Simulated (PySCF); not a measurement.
Relativistic terms along the 18-electron series

Hartree-Fock calculated with PySCF 2.14 for the closed shells 1s1/2, 2s1/2, 2p1/2, 2p3/2, 3s1/2, 3p1/2, 3p3/2, each ion in its own even-tempered s, p basis with a Gaussian nucleus. DC is four-component Dirac-Coulomb; Gaunt and Breit enter at first order (for levels, after relaxing the spinors in their mean field); X2C-1e keeps the bare 1/r₁₂; QED is absent.

```
    ion  E(DC) (hartree)  DC − non-relativistic (hartree)  X2C-1e − DC (hartree)  Gaunt (hartree)  Breit (hartree)
 Ca(2+)         -679.091                           -2.951                0.07094           0.2078           0.1910
Zn(12+)        -1734.434                           -17.00                 0.2656           0.8371           0.7610
Zr(22+)        -3306.560                           -58.44                 0.6675            2.190            1.982
In(31+)        -5183.383                           -139.7                  1.275            4.280            3.866
Ce(40+)        -7524.490                           -289.3                  2.189            7.457            6.730
Ho(49+)       -10365.587                           -543.0                  3.504            12.01            10.84
Au(61+)       -15018.795                            -1131                  6.111            20.83            18.82
Ac(71+)       -19766.312                            -1952                  9.360            31.30            28.34
No(84+)       -27398.276                            -3751                  15.99            50.80            46.15
```

**Question.** With what power of Z does each term grow between Z = 30 and Z = 102?

**Answer.** DC − non-relativistic: 4.41; X2C-1e − DC: 3.35; Gaunt: 3.35; Breit: 3.35. One-electron relativistic terms scale as Z⁴α² at low Z and faster as Zα grows; two-electron ones (picture change, Gaunt, Breit) as Z³α².

Timing: 9 timed runs behind this took 51 s to 2.3 min of wall time each (median 2 min), on one thread of various AMD EPYC, Arm Neoverse and Intel Xeon processors. The hosts were shared with other jobs.
